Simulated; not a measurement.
`B[N]([GeH3])CC` → `[GeH3]`• + `B[N]CC`•  (homolysis of the Ge–N bond)

Program: an electronic-structure code. Geometries: PBE0-D4/def2-TZVP. ΔE: electronic, gas phase. CCSD(T)/CBS adds triple-zeta CCSD(T) − MP2 to the extrapolated MP2 energy (def2 sets, frozen cores). DFT in def2-TZVPP. B3LYP here is the variant with VWN-RPA as its local correlation; programs differ in this. No spin–orbit coupling; open shells (•) take unrestricted orbitals. For Ge outer-core shells are correlated without core-valence functions, which leaves a few kJ/mol of doubt a bond. Scalar relativity is left out up to krypton. One conformer a species, not always the lowest.

`B[N]([GeH3])CC`:

Cartesian coordinates in Å:
```
B -1.137 1.180 1.118
N -0.127 0.475 0.473
Ge 1.153 1.367 -0.546
C -0.024 -0.978 0.543
C -0.312 -1.661 -0.781
H -1.952 0.579 1.764
H -1.180 2.374 1.020
H 0.798 1.300 -2.042
H 2.492 0.644 -0.312
H 1.202 2.820 -0.068
H 0.979 -1.257 0.888
H -0.730 -1.324 1.302
H -0.244 -2.746 -0.672
H 0.400 -1.362 -1.555
H -1.316 -1.411 -1.132
```

`[GeH3]`•:

```xyz
4

Ge   -0.060   -0.165    0.305
H    -1.404    0.388   -0.202
H     0.523   -1.195   -0.679
H     0.941    0.972    0.576
```

`B[N]CC`•:

```xyz
11

B    -1.470   -1.072    1.119
N    -0.806   -0.304    0.255
C    -0.059    0.704   -0.351
C     1.356    0.291   -0.724
H    -2.019   -2.081    0.758
H    -1.512   -0.739    2.281
H    -0.595    1.082   -1.233
H    -0.030    1.556    0.350
H     1.888    1.129   -1.180
H     1.340   -0.535   -1.436
H     1.907   -0.031    0.161
```

| level | ΔE (kJ/mol) |
| --- | --- |
| B97M-V | 354.0 |
| B3LYP-D4 | 344.2 |
| B3LYP | 322.9 |
| CCSD(T)/def2-TZVPP | 382.0 |

What does CCSD(T)/CBS give? (Best estimate.)

The calculation gave: +390.9 kJ/mol. The listed levels differ from it by -36.9, -46.7, -68.0, -8.9 kJ/mol.

Largest T1 diagnostic among the species: 0.021.

The D4 term adds +21.3 kJ/mol with B3LYP and +11.6 kJ/mol with PBE0; it sums over pairs of atoms, weighted by their polarisabilities, and B3LYP, whose exchange is more repulsive, gets the larger term. From BLYP to BHLYP (50 % exact exchange), in def2-TZVPP and without D4, ΔE moves by +32.7 kJ/mol. Leaving LDA and LC-ωPBE aside and taking each functional with its dispersion term where it has one, the values, not all of them listed here, spread over 47.9 kJ/mol, from BLYP-D4 to PBE-QIDH. LDA lies +61.0 kJ/mol from PBE without D4, its usual overbinding.

CCSD(T)/CBS has its own doubt, a few kJ/mol and more with outer-core shells, so smaller differences from it don't rank the levels.

Wall-clock times of runs on species here (4 to 15 atoms): BLYP-D4/def2-TZVPP single point (3 runs), 0.6 to 6.5 s each on 2 to 4 threads, plus one NVIDIA H100 GPU for one of the runs; B3LYP-D4/def2-TZVPP single point (3 runs), 0.95 to 6.5 s each on 2 to 4 threads, plus one NVIDIA H100 GPU for one of the runs; CCSD(T)/def2-TZVPP single point (3 runs), 2.8 s to 7 min each on 2 to 4 threads, plus one NVIDIA H100 GPU for one of the runs; PBE0-D4/def2-TZVP vibrational analysis (3 runs), 6.5 s to 2.6 min each on 2 to 4 threads, plus one NVIDIA H100 GPU for one of the runs. They ran on AMD EPYC 7R13 or Intel Xeon Platinum 8488C (where recorded). Some hosts and some GPUs were shared with other jobs. The program was a development build.
